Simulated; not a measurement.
`[SiH3][O][GaH2]` + `B1CN1` → `[GaH2][N]1BC1` + `O[SiH3]` at 298.15 K and 1 bar (ligand exchange at a Ga–O bond).

Program: an electronic-structure code. Geometries: PBE0-D4/def2-TZVP. ΔE: electronic, gas phase. CCSD(T)/CBS is the MP2 limit (def2-TZVPP, def2-QZVPP) plus CCSD(T) − MP2 in def2-TZVPP, frozen cores. This one scheme is used for every species. For Ga outer-core shells are correlated without core-valence functions, which leaves a few kJ/mol of doubt a bond. Scalar relativity is left out up to krypton.

| species | CCSD(T)/CBS energy (Eh) | H − E (kJ/mol) | S (J/(mol·K)) |
| --- | --- | --- | --- |
| `[SiH3][O][GaH2]` | -2291.24790 | 130.4 | 331.5 |
| `B1CN1` | -119.91915 | 153.4 | 254.8 |
| `[GaH2][N]1BC1` | -2044.47092 | 169.3 | 320.6 |
| `O[SiH3]` | -366.69042 | 113.6 | 257.8 |

H − E and S are ideal-gas, rigid-rotor, harmonic terms from PBE0-D4/def2-TZVP. 1 Eh = 2625.50 kJ/mol, R = 8.31446 J/(mol·K).

Question: By hand: ΔE, ΔH, ΔS and ΔG.

Answer: ΔE = (-2044.47092) + (-366.69042) − (-2291.24790) − (-119.91915) = 0.00571 Eh = 15.0 kJ/mol. Δ(H − E) = 169.3 + 113.6 − 130.4 − 153.4 = -0.9, so ΔH = 14.1 kJ/mol. ΔS = 320.6 + 257.8 − 331.5 − 254.8 = -7.9 J/(mol·K). ΔG = 14.1 − 298.15 × (-7.9)/1000 = 16.5 kJ/mol.

Question: By hand: the equilibrium constant, and the temperature at which ΔG would vanish if ΔH and ΔS stayed fixed.

Answer: log₁₀ K = −ΔG/(RT ln 10) = -2.9. ΔH and −TΔS have one sign here, so there is no such temperature.

The number of gas molecules stays the same, so ΔS is small and ΔH decides. A doubt of 5 kJ/mol in ΔE shifts log₁₀ K by 0.9 here. These are equilibria of isolated gas molecules and say nothing of rates. Largest T1 diagnostic: 0.014 (customary marks: 0.02 for closed shells, 0.045 for open ones).

Wall-clock times of runs on species here (6 to 9 atoms): PBE0-D4/def2-TZVPP single point (4 runs), 1 to 4.2 s each on 2 to 4 threads; CCSD(T)/def2-TZVPP single point (4 runs), 5.5 s to 2.3 min each on 2 to 4 threads; PBE0-D4/def2-TZVP relaxation (4 runs), 6 to 68 s each on 2 to 4 threads; CCSD(T)/def2-QZVPP single point, 8.6 min on 2 threads. They ran on various Arm Neoverse and Intel Xeon processors (where recorded). Some hosts were shared, and the program was a development build.
